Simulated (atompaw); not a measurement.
# PBE PAW (atompaw) dataset for Pd, scalar-relativistic all-electron reference.

The input file (atompaw 4.2.0.5):

```
Pd 46
GGA-PBE scalarrelativistic loggrid 1500 logderivrange -10 5 376
5 5 4 0 0 0
5 0 0
5 1 0
4 2 8
0 0 0
c
c
c
v
v
c
c
v
v
c
v
2
1.85 1.45 1.60 0.95
n
n
y
0.35
n
bloechl besselshape
bessel
PWSCFOUT
UPFDX 0.0125d0 UPFXMIN -7.d0 UPFZMESH 46.d0
END
```

Command:

```bash
atompaw < Pd.input > Pd.log
```

Resulting log (summary file):

```
[... start of the log left out ...]

 Radial integration grid is logarithmic
 r0 =   1.8796965E-04 h =   8.6466038E-03   n =      1500 rmax =   8.0000000E+01

 Scalar relativistic calculation

 SCatom converged in   3 iterations
   nz     =  46.00
   delta  =       7.486837983121E-17

 Valence Electron Orbital energies:
  n  l      occupancy      energy
   4  0      2.0000000E+00 -8.1202230E+00
   5  0      0.0000000E+00 -1.4881281E+00
   4  1      6.0000000E+00 -5.5928737E+00
   5  1      0.0000000E+00 -1.0346197E+00
   4  2      8.0000000E+00 -2.0083980E+00

 Total energy
   Total                    :   -10089.58278810562842
   Valence                  :     -509.55528681024288

 PAW parameters:
       lmax =            2
         rc =    1.8601465975379832
        irc =         1065
   rc_shape =    1.4601259717388173
    rc_vloc =    1.6058400823515402
    rc_core =   0.95577878352808043

iter nodes cp cpmin cpmax 999 1 9.3319508E+00 8.9453183E+00 1.0000000E+02
iter nodes del 999 1 -0.98010874211348720
bsolv iter cp 1000 9.2743827633664164
iter nodes cp cpmin cpmax 1000 1 9.2743828E+00 8.9453183E+00 1.0000000E+02
iter nodes del 1000 1 -1.0583458509152490
terminating projector 1000
```

The run stopped because the iteration for the Blöchl projector did not settle.

The run took about 2.1 s on one core of a shared server CPU.
